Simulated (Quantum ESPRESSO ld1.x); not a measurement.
The numbers below are computed, except where a source is named.
Q: Coulomb parameter of the 5d shell of the platinum ion Pt3+ in the model configuration [Xe] 4f14 5d6 6s1, as a second difference U = [E(n + 0.25) + E(n - 0.25) - 2 E(n)] / (0.25)^2 with all orbitals relaxed. "Bare": the charge of the atom changes with n. "Screened": the 6s shell takes up the change at fixed total charge, which measures U(5d,5d) + U(6s,6s) - 2 U(5d,6s). Level of theory: Dirac Kohn-Sham, BLYP, spin-unpolarised, spherical densities, point nucleus; open shells are shared between the two j in proportion to 2j + 1 (ld1.x of Quantum ESPRESSO 7.5). Estimate both.

A: U(bare) = 13.671 eV, U(screened by 6s) = 1.408 eV.

Run times: 5 timed runs behind this needed 0.82 to 0.89 s of wall time each (median 0.85 s), on one thread (processor not recorded).
